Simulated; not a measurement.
Reaction (redistribution): `CC1=CC(C(F)(F)F)=[O+][Ti-]([CH3])([F])([Cl])[O]1` + `B[SiH](O)[SiH3]` → `CC1=CC(C(F)(F)F)=[O+][Ti-]([OH])([F])([Cl])[O]1` + `B[SiH](C)[SiH3]`

Calculated with an electronic-structure code (gas phase, PBE0-D4/def2-TZVP geometries, no zero-point term in ΔE). CBS: MP2 limit from def2 TZ/QZ plus the TZ coupled-cluster correction, frozen cores. For Ti outer-core shells are correlated without core-valence functions, which leaves a few kJ/mol of doubt a bond. Scalar relativity is left out up to krypton. One conformer a species, not always the lowest.

```
                                           species  CCSD(T)/CBS(def2) energy (Eh)
`CC1=CC(C(F)(F)F)=[O+][Ti-]([CH3])([F])([Cl])[O]1`                    -2090.94668
                                 `B[SiH](O)[SiH3]`                     -682.33266
 `CC1=CC(C(F)(F)F)=[O+][Ti-]([OH])([F])([Cl])[O]1`                    -2126.91659
                                 `B[SiH](C)[SiH3]`                     -646.38404
```

(1) Work out ΔE.

Largest T1 diagnostic among the species: 0.021, so the coupled-cluster value is less sure than usual.

## Answers

(1) ΔE = (-2126.91659) + (-646.38404) − (-2090.94668) − (-682.33266) = -0.02129 Eh = -13.4 kcal/mol.

In def2-TZVPP, CCSD(T) changes the Hartree–Fock value by −3.9 kcal/mol (the triples alone add −1.9 kcal/mol) and MP2 changes it by −3.8 kcal/mol. From r2SCAN to r2SCAN0 (25 % exact exchange), in def2-TZVPP and without D4, ΔE moves by +1.6 kcal/mol. Leaving LDA and LC-ωPBE aside and taking each functional with its dispersion term where it has one, the values, not all of them listed here, spread over 5.6 kcal/mol, from revPBE-D4 to BHLYP-D4.

Wall times of runs on species here (11 to 21 atoms): revPBE-D4/def2-TZVPP single point (4 runs), 2.2 to 9.5 s each on 2 to 11 threads, plus one NVIDIA H100 GPU for 2 of the runs; PBE0-D4/def2-TZVP vibrational analysis (2 runs), 2.6 to 2.7 min each on 2 to 4 threads. They ran on various AMD EPYC and Arm Neoverse processors. The hosts were shared, and the program was a development build.
